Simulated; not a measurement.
Saddle point of C$_{3}$H$_{10}$AlF, closed shell (C₂H₆AlF ([CH3][Al]([CH3])[F]) + CH₄ → C₃H₉Al ([CH3][Al]([CH3])[CH3]) + HF (still joined by a long Al–F bond); bonds formed: Al1–C6, F2–H5; bonds broken: H5–C6; bonds weakened to dative contacts: Al1–F2), PBE0-D4/def2-TZVP structure:

```tsv
atom	x (Å)	y (Å)	z (Å)
Al1	0.1905	0.0645	-0.1177
F2	1.2142	-1.5226	0.5770
C3	-0.0080	-0.1923	-2.0423
C4	1.0147	1.6505	0.6662
H5	0.2764	-1.5561	0.9565
C6	-1.2489	-0.8373	1.0431
H7	0.9172	0.0387	-2.5795
H8	-0.7806	0.4689	-2.4505
H9	-0.2933	-1.2167	-2.3000
H10	1.2534	1.5143	1.7250
H11	1.9399	1.9267	0.1512
H12	0.3467	2.5163	0.5968
H13	-2.0823	-1.0324	0.3619
H14	-1.5550	-0.0679	1.7587
H15	-1.1850	-1.7545	1.6533
```

Energies are electronic, without zero-point energy. Barriers and step energies count from the start structure reached by relaxing down the imaginary mode; all methods use the PBE0-D4 structures, on which another method's saddle can fall below an end. Basis: def2-TZVPP, with def2-QZVPP for the basis limit; cores frozen in the correlated methods. B3LYP uses VWN-RPA correlation. Extrapolation: Hartree–Fock as exp(−7.88 √X), correlation as X^−2.97.

```tsv
method	barrier (eV)	step energy (eV)
SPW92	1.493	1.665
PBE-D4	1.765	1.802
BLYP-D4	1.987	1.961
r2SCAN-D4	1.887	1.888
B97M-V	2.054	1.939
PBE0-D4	1.844	1.816
B3LYP-D4	?	1.961
r2SCAN0-D4	?	1.883
BHLYP-D4	2.143	1.995
CAM-B3LYP-D4	2.018	1.954
wB97X-V	1.975	1.893
wB97M-V	?	1.863
B2PLYP	2.046	1.956
PBE-QIDH	1.926	1.850
RPA on PBE	1.986	1.864
HF	2.465	2.115
MP2	1.977	1.887
CCSD	2.068	1.909
CCSD(T)	1.995	1.875
```

(1) Fill in the withheld barriers. (Judge from chemistry; the value comes from the calculation.)

The T1 diagnostic stays at or below 0.011.

Answers

(1) The calculation gives: B3LYP-D4 2.030; wB97M-V 1.950; r2SCAN0-D4 1.931 eV. Each is the energy of the saddle less that of the start structure, by the same method.

For comparison, the barrier by CCSD(T) at an estimated basis limit (MP2 extrapolated from triple and quadruple zeta, plus CCSD(T) − MP2 in triple zeta) is 2.016 eV.

Labels in which every atom is bracketed show which atoms are joined, not bond orders.

For scale, one of the runs: CCSD(T)/def2-TZVPP, 306 basis functions, launched by `dft run in.yaml --threads 8 --pin off --events-out ev --progress --plain --max-ram 19148MiB`. Hardware: 8 CPU threads of an Arm Neoverse V1, shared host. Wall time 3.5 min; peak host memory 11 GiB.
